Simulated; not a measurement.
Program: an electronic-structure code. Geometries: PBE0-D4/def2-TZVP. ΔE: electronic, gas phase. CCSD(T)/CBS adds triple-zeta CCSD(T) − MP2 to the extrapolated MP2 energy (def2 sets, frozen cores). Functionals use def2-TZVPP. B3LYP here is the variant with VWN-RPA as its local correlation; programs differ in this. Elements past krypton have def2 core potentials. For Sb outer-core shells are correlated without core-valence functions, which leaves a few kJ/mol of doubt a bond. Each species was taken in one conformer, which may not be the lowest.

`[CH3][Sb]([CH3])[SiH3]` + `C=N[SiH2]Cl` → `[CH3][SbH][CH3]` + `C=N[SiH]([SiH3])Cl`  (redistribution)

```json
{"level": "PBE0-D4", "ΔE (kJ/mol)": "28.7"}
{"level": "PBE", "ΔE (kJ/mol)": "25.5"}
{"level": "B3LYP", "ΔE (kJ/mol)": "28.6"}
{"level": "MP2/def2-QZVPP", "ΔE (kJ/mol)": "42.3"}
```

**Question.** What does CCSD(T)/CBS give? (Estimate.)

**Answer.** The program gave: +35.5 kJ/mol. The listed levels differ from it by -6.8, -10.0, -6.9, 6.8 kJ/mol.

Largest T1 diagnostic among the species: 0.013.

CCSD(T)/CBS has its own doubt, a few kJ/mol and more with outer-core shells, so smaller differences from it don't rank the levels.

Wall-clock times of runs on species here (8 to 13 atoms): PBE0-D4/def2-TZVPP single point (4 runs), 2.6 to 6.5 s each; PBE0-D4/def2-TZVP vibrational analysis (3 runs), 1.8 to 6.4 min each. They ran on 2 to 4 threads of Arm Neoverse V1 (where recorded). Some hosts were shared, and the program was a development build.
